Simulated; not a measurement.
Job for the program: R-wB97X-V/cc-pVTZ on CH7BO (SMILES B.CO), a point of a bond scan (R = 1.208 Å).

Input:
```yaml
crystal:
  periodic: [false, false, false]
  atoms:
    - {symbol: B, position_ang: [-1.28611988, -0.28226330, -0.59952061]}
    - {symbol: H, position_ang: [-1.70875670, -0.75201130, 0.43019519]}
    - {symbol: H, position_ang: [-1.57222308, 0.87008854, -0.78464485]}
    - {symbol: H, position_ang: [-1.36847053, -1.00157758, -1.55995354]}
    - {symbol: C, position_ang: [0.79499323, 0.50931262, 0.81305449]}
    - {symbol: O, position_ang: [0.36802072, -0.21634537, -0.36034185]}
    - {symbol: H, position_ang: [0.34598128, 0.07549343, 1.70621179]}
    - {symbol: H, position_ang: [0.43840375, 1.52556409, 0.67830031]}
    - {symbol: H, position_ang: [1.88229508, 0.49119923, 0.86493252]}
    - {symbol: H, position_ang: [0.69924440, -1.12255278, -0.33303041]}
basis:
  gaussian:
    orbitals: cc-pVTZ
    pivot_positions_ang: [[-1.28611988, -0.28226330, -0.59952061], [-1.70875670, -0.75201130, 0.43019519], [-1.57222308, 0.87008854, -0.78464485], [-1.36847053, -1.00157758, -1.55995354], [0.79499323, 0.50931262, 0.81305449], [0.36802072, -0.21634537, -0.36034185], [0.34598128, 0.07549343, 1.70621179], [0.43840375, 1.52556409, 0.67830031], [1.88229508, 0.49119923, 0.86493252], [0.69924440, -1.12255278, -0.33303041]]
hamiltonian:
  xc: {name: wB97X-V}
scf: {lower_state_search: off}
output: {orbitals: {seedname: ./end}}
```

The log:

```
WARN dft: RAYON_NUM_THREADS=1 ignored (pool sized by the plan → 1); use --threads N
Functional definition: wB97X-V
these checks for a lower state are left out or cut short: stability, starts, cluster_reference, orbital_swaps, neighbouring_geometries, increment
integrals: 0.10 GiB planned
963 factors; their error is unknown
integrals: 0.13 GiB planned
264 factors; integrals over basis functions are off by at most 7.9e-7 eV
mean field: 0.99 GiB planned
mean field evaluation 1: about -3872.0465 eV, gradient 3.0e1 eV
mean field evaluation 2: about -3873.1176 eV, gradient 2.3e1 eV
mean field evaluation 4: about -3873.9692 eV, gradient 1.2e0 eV
mean field evaluation 8: about -3873.9613 eV, gradient 3.7e-1 eV
mean field evaluation 16: about -3873.9614 eV, gradient 3.7e-6 eV
mean field -3873.96142743 eV, -142.3654565926 hartree, gradient 3.8e-6 eV, S^2 0.000000; 0 other end points of the search recorded, 0 dependent functions left out
reference -3873.96142551 eV, -142.3654565220 hartree; 13, 13 occupied and 175, 175 virtual orbitals, 963 factors
Total energy: -3873.96142551 eV, -142.3654565220 hartree
Checks for a lower state left out: stability, starts, cluster_reference, orbital_swaps, neighbouring_geometries, increment
```

The run converged.

Cost: very roughly 4 core-seconds.
